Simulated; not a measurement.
The lawrencium ion Lr73+, 30 electrons, occupied as [Ar] 3d10 4s2.

All-electron calculation, scalar-relativistic Kohn-Sham, BLYP, spin-polarised, spherical densities, finite nucleus; Fermi nuclear charge, rms radius 5.95 fm (estimated from 0.836 A^(1/3) + 0.57 fm). Program: a radial shooting solver on a logarithmic mesh with Libxc functionals.

Energy parts (eV):
part                       energy
total                  -880736.85
kinetic                1125353.02
electron-nucleus      -2117933.27
Hartree                 122218.10
exchange-correlation    -10374.70

Orbitals (lengths in bohr, moments of r in powers of bohr; <r^-3> diverges for s and p1/2):
orbital  occ.  eigenvalue (eV)      <r>  <1/r>  <r^-3>      <r^2>
1s          2        -158876.3  0.01142  153.0       -  0.0001868
2s          2        -35109.79  0.04781  36.23       -   0.002735
2p          6        -28859.10  0.04619  28.06   78580   0.002623
3s          2        -12623.93   0.1220  13.42       -    0.01705
3p          6        -10902.70   0.1279  11.18   20940    0.01897
3d         10        -9726.907   0.1164  10.22    2083    0.01572
4s          2        -6281.352   0.2401  6.576       -    0.06497

The highest occupied level is 4s at -6281.4 eV. For comparison, the ionisation energy in NIST's Atomic Spectra Database is 6290 eV (theoretical). In exact Kohn-Sham theory the highest level is minus the ionisation energy, but local and semilocal functionals leave it too shallow, through self-interaction and a potential that decays too fast; potentials with the right tail come closer. The density falls to 0.001 e/bohr^3 at r = 0.61 bohr.

Beside tabulated values, note that scalar-relativistic runs lack spin-orbit coupling.

Cost: the calculation behind this took 0.15 s of wall time on one thread (processor not recorded).
